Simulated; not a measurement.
Reaction (formal exchange of groups at the Si–N bond): `CN[SiH2]Cl` + `CC(=O)Br` → `Cl[SiH2]Br` + `CNC(C)=O`

Calculated with an electronic-structure code (gas phase, PBE0-D4/def2-TZVP geometries, no zero-point term in ΔE). CBS: MP2 limit from def2 TZ/QZ plus the TZ coupled-cluster correction, frozen cores. For Br outer-core shells are correlated without core-valence functions, which leaves a few kJ/mol of doubt a bond. Scalar relativity is left out up to krypton. One conformer a species, not always the lowest.

`CN[SiH2]Cl`:

```xyz
10

C    -0.248    0.816    1.125
N     0.629    0.221    0.136
Si    0.134   -0.963   -0.975
Cl   -1.183   -0.293   -2.431
H    -0.777    1.701    0.755
H     0.312    1.097    2.021
H    -1.001    0.084    1.430
H     1.405    0.811   -0.123
H     1.333   -1.453   -1.688
H    -0.603   -2.021   -0.250
```

`CC(=O)Br`:

Z-matrix (Å, degrees):
```
C
C 1 1.490
H 1 1.089 2 109.4
H 1 1.091 2 109.3 3 -121.4
H 1 1.091 2 109.3 3 121.4
O 2 1.176 1 128.3 3 0.1
Br 2 1.977 1 111.6 3 -179.9
```

`Cl[SiH2]Br`:

```xyz
5

Cl    1.238    1.532   -0.202
Si    0.034   -0.113   -0.107
Br   -1.459    0.116    1.501
H     0.870   -1.290    0.200
H    -0.683   -0.245   -1.391
```

`CNC(C)=O`:

```xyz
12

C    -1.689    0.582    0.640
N    -0.341    0.087    0.550
C     0.302   -0.067   -0.635
C     1.711   -0.597   -0.541
O    -0.210    0.199   -1.705
H    -2.034    0.773   -0.375
H    -1.734    1.515    1.210
H    -2.352   -0.150    1.109
H     0.148   -0.154    1.393
H     2.385    0.127   -1.000
H     1.774   -1.518   -1.124
H     2.041   -0.796    0.480
```

```tsv
species	CCSD(T)/CBS(def2) energy (Eh)
`CN[SiH2]Cl`	-845.29269
`CC(=O)Br`	-2726.40242
`Cl[SiH2]Br`	-3323.46904
`CNC(C)=O`	-248.25689
```

(1) Work out ΔE.

Largest T1 diagnostic among the species: 0.014.

Answers

(1) ΔE = (-3323.46904) + (-248.25689) − (-845.29269) − (-2726.40242) = -0.03082 Eh = -19.3 kcal/mol.

From PBE to PBE0 (25 % exact exchange), in def2-TZVPP and without D4, ΔE moves by −2.6 kcal/mol. In def2-TZVPP, CCSD(T) changes the Hartree–Fock value by +4.8 kcal/mol (the triples alone add +0.9 kcal/mol) and MP2 changes it by +4.8 kcal/mol.

Wall times of runs on species here (5 to 12 atoms): PBE0-D4/def2-TZVPP single point (4 runs), 1.5 to 3.6 s each; PBE0-D4/def2-TZVP relaxation (4 runs), 11 to 37 s each; PBE0-D4/def2-TZVP vibrational analysis (3 runs), 38 s to 2.5 min each; CCSD(T)/def2-TZVPP single point (4 runs), 11 s to 2.5 min each. They ran on 2 to 4 threads of Arm Neoverse V1 or Intel Xeon Platinum 8375C (where recorded). Some hosts were shared, and the program was a development build.
